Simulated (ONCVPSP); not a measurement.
## Building the ONCV potential for As (LDA (Perdew-Zunger), non-relativistic).

Input for ONCVPSP 4.0.1:

```
# ATOM AND REFERENCE CONFIGURATION
# atsym  z   nc   nv     iexc    psfile
  As 33.00    6    2        3      upf
#
#   n    l    f
    1    0    2.00
    2    0    2.00
    2    1    6.00
    3    0    2.00
    3    1    6.00
    3    2   10.00
    4    0    2.00
    4    1    2.50
#
# PSEUDOPOTENTIAL AND OPTIMIZATION
# lmax
    1
#
#   l,   rc,      ep,       ncon, nbas, qcut
    0    1.30    0.00    4    8    4.90
    1    2.05    0.00    4    7    3.30
#
# LOCAL POTENTIAL
# lloc, lpopt,  rc(5),   dvloc0
    0    5    1.30    0.00
#
# VANDERBILT-KLEINMAN-BYLANDER PROJECTORs
# l, nproj, debl
    0    0    1.60
    1    3    2.40
#
# MODEL CORE CHARGE
# icmod, fcfact, rcfact
    3    3.00    1.50
#
# LOG DERIVATIVE ANALYSIS
# epsh1, epsh2, depsh
   -2.00    5.00    0.02
#
# OUTPUT GRID
# rlmax, drl
    6.00    0.01
#
# TEST CONFIGURATIONS
# ncnf
    4
# nvcnf
#   n    l    f
    2
    4    0    2.00
    4    1    3.00
#
    2
    4    0    2.00
    4    1    2.00
#
    2
    4    0    2.00
    4    1    1.00
#
    2
    4    0    2.00
    4    1    0.00
#
```

Command:

```bash
oncvpspnr.x < As.dat > As.out
```

Resulting log (shortened: citation, most of the input echo, consistency checks and plot data are left out):

```
ONCVPSP  (Optimized Norm-Conservinng Vanderbilt PSeudopotential)
scalar-relativistic version 4.0.1

#   n    l    f        energy (Ha)
    1    0    2.00    -4.2350875E+02
    2    0    2.00    -5.3263920E+01
    2    1    6.00    -4.7698994E+01
    3    0    2.00    -6.9008310E+00
    3    1    6.00    -5.0217860E+00
    3    2   10.00    -1.7125168E+00
    4    0    2.00    -6.7956979E-01
    4    1    2.50    -3.4153290E-01

Reference configufation results
  iterations    22
  all-electron total energy (Ha)   -2.23238352D+03

Begin loop to  construct optimized pseudo wave functions
and semi-local pseudopoentials for all angular momenta

Calculating optimized projector #   1

 for l=   0

    Fraction of norm inside rc  0.167217
    Optimizing pswf for qcut=   4.90 a_B^-1,  ecut=  11.99 Ha

optimize: ERROR ps0norm > uunorm, code will stop
```

oncvpspnr.x prints “scalar-relativistic version” in its banner although the run is non-relativistic.

The run stopped because the continuity conditions at rc already need more norm inside rc than the all-electron wave has, so norm conservation cannot be met.

The run took about 0.31 s on one core of a shared server CPU.
